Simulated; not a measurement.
Results of a calculation; reference values are marked as such.
Task: The mean radii <r> (bohr) of the occupied orbitals of an atom or ion are listed with their occupations. Code: a radial shooting solver on a logarithmic mesh with Libxc functionals. Model: Dirac Kohn-Sham, PBE, spin-unpolarised, spherical densities, point nucleus.

| orbital | occ. | <r> |
|---|---|---|
| 1s1/2 | 2 | 0.01196 |
| 2s1/2 | 2 | 0.04936 |
| 2p1/2 | 2 | 0.03949 |
| 2p3/2 | 4 | 0.05089 |
| 3s1/2 | 2 | 0.1292 |
| 3p1/2 | 2 | 0.1208 |
| 3p3/2 | 4 | 0.1412 |
| 3d3/2 | 4 | 0.1211 |
| 3d5/2 | 6 | 0.1270 |
| 4s1/2 | 2 | 0.2788 |
| 4p1/2 | 2 | 0.2759 |
| 4p3/2 | 4 | 0.3148 |
| 4d3/2 | 4 | 0.3084 |
| 4d5/2 | 6 | 0.3195 |
| 4f5/2 | 6 | 0.3022 |
| 4f7/2 | 8 | 0.3075 |
| 5s1/2 | 2 | 0.5667 |
| 5p1/2 | 2 | 0.5841 |
| 5p3/2 | 4 | 0.6655 |
| 5d3/2 | 4 | 0.7271 |
| 5d5/2 | 6 | 0.7548 |
| 6s1/2 | 2 | 1.240 |
| 6p1/2 | 2 | 1.372 |
| 6p3/2 | 4 | 1.621 |
| 5f5/2 | 6 | 1.050 |
| 5f7/2 | 5 | 1.082 |

Name the element and its charge. Open shells, if any, fill j = l - 1/2 first.

Result: Z = 100, fermium, charge +3: Fm3+ in [Rn] 5f11. The 1s radius gives Z: for a bare nucleus <r> = (2 gamma + 1)/(2Z) with gamma = sqrt(1 - (Z/c)^2), 0.01184 bohr for Z = 100, and screening makes it slightly larger (0.01196 here). The occupations add up to 97, and the charge is Z minus that.

Cost: the run behind this took 0.28 s of wall time on one thread (processor not recorded).
